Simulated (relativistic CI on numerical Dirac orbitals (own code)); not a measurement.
**Ds XXXVII: sensitivity of the levels to the model**

Base calculation: Dirac-Coulomb-Breit CI, KLI orbitals optimised for each configuration, model QED (radiative potential, 1s self-energy scaled to tabulated hydrogen-like ionisation energies), unscaled Slater integrals.

CI space (outside the closed core [Kr] 4d10 4f14): 5s2.5p6.5d6, 5s2.5p6.5d5.5f, 5s2.5p5.5d7, 5s2.5p6.5d5.5g, 5s2.5p6.5d5.6s, 5s2.5p5.5d6.5f, 5s.5p6.5d7, 5s2.5p6.5d4.5f.6s, 5s2.5p6.5d5.6p, 5s2.5p5.5d6.5g, 5s.5p6.5d6.5f, 5s2.5p6.5d4.6s.6p, 5s2.5p6.5d5.7s, 5s.5p6.5d6.6s, 5p6.5d7.6p, 5s2.5p6.5d4.6s2, 5s2.5p6.5d3.5f.6s2, 5s2.5p6.5d3.5g.6s2, 5s2.5p5.5d4.5f.6s2, 5p6.5d8, 5p5.5d9, 5p5.5d8.5f. Double excitations out of closed p, d and f shells are left out; levels of such configurations are missing from the list, as are those of other unlisted configurations, and high levels can miss mixing partners. These lack a partner that the ground configuration has and come out too high: 5s2.5p5.5d6.5g.

The lowest level and the first level of each name with at least 55 % of one term (blank where a level has no safe partner in the second run):

```tsv
Level	Base (cm⁻¹)	Shift (cm⁻¹)
5s2.5p6.5d6 3F_4	0	0
5s2.5p6.5d6 3P_0	77309	-19
5s2.5p6.5d6 5D_3	256483	-517
5s2.5p6.5d6 3G_5	280922	-509
5s2.5p6.5d6 3H_6	282096	-509
5s2.5p6.5d6 3P_1	341113	-518
5s2.5p6.5d6 3F_3	346728	-512
5s2.5p6.5d6 5D_2	530774	-1025
5s2.5p6.5d6 5D_0	539244	-1028
5s2.5p6.5d6 3H_5	558936	-1025
5s2.5p6.5d6 1I_6	569029	-1024
5s2.5p6.5d6 1D_2	679699	-1021
5s2.5p6.5d6 1S_0	730436	-1029
5s2.5p5.5d7 5G°_6	1553989	+2578
5s2.5p5.5d7 3P°_0	1575803	+2582
5s2.5p5.5d7 5G°_5	1826270	+2002
```

At this charge energies of transitions that change n are usually good to better than 1 %, and those within a shell (Δn = 0) to a few per cent. Terms inside the open d or f shell come out 10 to 20 % too wide with unscaled integrals.

One thing was changed in a second run, which moved the levels as shown. Which?
A. Breit term removed
B. only the first configuration
C. configuration mixing switched off
D. QED terms removed

D. QED terms removed. QED shifts follow the density of s (and p1/2) electrons at the nucleus, so configurations move by their count of such electrons; where none moves, the smaller shifts of p3/2 electrons and of j = l + 1/2 against j = l − 1/2 set the pattern.

LS names give the leading component of a level, which can be under half, so a name can repeat, a term be missing and a line seem to break the LS rules.

Timing: of two timed runs behind this, the shorter took 13 s of wall time and the longer 16 s, on one thread of Arm Neoverse V2. The hosts were shared with other jobs, which can slow a run.
